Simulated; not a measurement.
Species: the holmium ion Ho4+. Configuration: [Xe] 4f9.

Calculated with a radial shooting solver on a logarithmic mesh with Libxc functionals: scalar-relativistic Kohn-Sham, exchange-only B88, spin-polarised, spherical densities, finite nucleus; open shells are filled with parallel spins first (spin-orbit coupling, left out, can overturn this in heavy ions); Fermi nuclear charge, rms radius 5.2022 fm.

Energy parts (hartree):
| part | energy |
|---|---|
| total | -12609.5407 |
| kinetic | 13638.7727 |
| electron-nucleus | -30782.4618 |
| Hartree | 4800.1246 |
| exchange | -265.9762 |

Orbitals (lengths in bohr, moments of r in powers of bohr; <r^-3> diverges for s and p1/2):
orbital	occ.	eigenvalue (hartree)	<r>	<r^-3>	<r^2>
1s up	1	-2041.276	0.02074	-	0.0005882
1s down	1	-2041.276	0.02074	-	0.0005882
2s up	1	-343.0842	0.08810	-	0.009170
2s down	1	-343.0822	0.08810	-	0.009170
2p up	3	-304.2099	0.07806	13550	0.007441
2p down	3	-304.2084	0.07806	13550	0.007440
3s up	1	-78.22738	0.2300	-	0.06044
3s down	1	-78.14052	0.2298	-	0.06035
3p up	3	-66.34575	0.2290	2897	0.06077
3p down	3	-66.25913	0.2288	2903	0.06067
3d up	5	-51.24361	0.2080	386.1	0.05079
3d down	5	-51.17738	0.2078	386.9	0.05068
4s up	1	-17.10290	0.5176	-	0.3024
4s down	1	-16.91298	0.5178	-	0.3026
4p up	3	-13.17956	0.5481	658.1	0.3417
4p down	3	-12.99252	0.5484	656.6	0.3421
4d up	5	-7.87558	0.5915	74.09	0.4055
4d down	5	-7.69215	0.5926	73.78	0.4072
5s up	1	-3.56196	1.219	-	1.667
5s down	1	-3.47413	1.233	-	1.705
5p up	3	-2.56860	1.398	99.60	2.202
5p down	3	-2.50411	1.418	95.03	2.265
4f up	7	-2.06132	0.7383	11.19	0.6875
4f down	2	-1.89365	0.7567	10.90	0.7302

The highest occupied level is 4f down at -51.529 eV. The density falls to 0.001 e/bohr^3 at r = 3.02 bohr. The electron density at the nucleus is 8.477e+05 e/bohr^3 (large components only). The spin density at the nucleus is 1.30 e/bohr^3 (1s 0.01, 2s -1.12, 3s -16.74, 4s 3.82, 5s 15.33). Spin moment in Bohr magnetons: 5. Summed over all electrons, <r^2> = 30.82 bohr^2, which gives a Langevin (diamagnetic) susceptibility term of -24.4 x 10^-6 cm^3/mol.

Timing: the calculation behind this took 0.33 s of wall time on one thread of Arm Neoverse N1. The host was shared, so the time is rough.
